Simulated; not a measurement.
Mg III, 10 electrons, occupied as [Ne]. Calculated with a radial shooting solver on a logarithmic mesh with Libxc functionals: Dirac Kohn-Sham, PBE, spin-unpolarised, spherical densities, finite nucleus; Fermi nuclear charge, rms radius 3.057 fm.

Unscreened Slater integrals over Kohn-Sham orbitals (eV). Large and small components are both included.

integral,value
"F0(2p3/2,2p3/2)",36.769
"F2(2p3/2,2p3/2)",16.626
"F0(2p3/2,2p1/2)",36.829
"G2(2p3/2,2p1/2)",16.638
"F0(2p3/2,2s1/2)",35.991
"G1(2p3/2,2s1/2)",21.628
"F0(2p3/2,1s1/2)",52.576
"G1(2p3/2,1s1/2)",6.4702
"F0(2p1/2,2p1/2)",36.891
"F0(2p1/2,2s1/2)",36.045
"G1(2p1/2,2s1/2)",21.638
"F0(2p1/2,1s1/2)",52.768
"G1(2p1/2,1s1/2)",6.5113
"F0(2s1/2,2s1/2)",35.598
"F0(2s1/2,1s1/2)",50.572
"G0(2s1/2,1s1/2)",3.8863
"F0(1s1/2,1s1/2)",196.20

Run time: the calculation behind this took 0.05 s of wall time on one thread (processor not recorded).
